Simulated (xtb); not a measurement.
Cl4OW, charge +1, doublet, geometry from GFN2-xTB (such geometries of metal compounds can be far from the true shape) (the multiplicity is a formal guess), atoms displaced at random by about 0.06 Å a coordinate; GFN2-xTB in xtb.

This input is right and runs as meant.

Here is a job for xtb.
```
$ xtb mol.xyz --gfn 2 --chrg 1 --uhf 1 --opt --json

# file mol.xyz
6

W      0.31928854    -0.23892007     0.03481949
O      1.54081907    -0.59725205    -0.92297023
Cl     0.50425196    -0.38146098     2.12895487
Cl    -1.25414888     1.00371054    -1.68807008
Cl    -1.17627940    -1.77947030    -0.31008220
Cl     0.14737605     2.13796619     0.27969957
```

It converges to -24.39640 Eh.

Edit:
```diff
-$ xtb mol.xyz --gfn 2 --chrg 1 --uhf 1 --opt --json
+$ xtb mol.xyz --gfn 2 --chrg 1 --uhf 1 --opt --iterations 3 --json
```

Problem. What does the program do after this edit?

Solution. --iterations 3 is too few SCF cycles. The run doesn't converge: `-1- scf: Self consistent charge iterator did not converge`.

Edit:
```diff
-$ xtb mol.xyz --gfn 2 --chrg 1 --uhf 1 --opt --json
+$ xtb mol.xyz --gfn 2 --chrg 1 --uhf 1 --opt --gnf2 --json
```

Problem. What does the program do after this edit?

Solution. An option is misspelt. The program ignores the option; the run is otherwise unchanged.

Edit:
```diff
-$ xtb mol.xyz --gfn 2 --chrg 1 --uhf 1 --opt --json
+$ xtb mol.xyz --gfn 3 --chrg 1 --uhf 1 --opt --json
```

Problem. Predict the outcome of the edited job.

Solution. --gfn 3 names no method. The program accepts it and gives the same energy as the correct input, -24.39640 Eh, so here the slip does no harm.
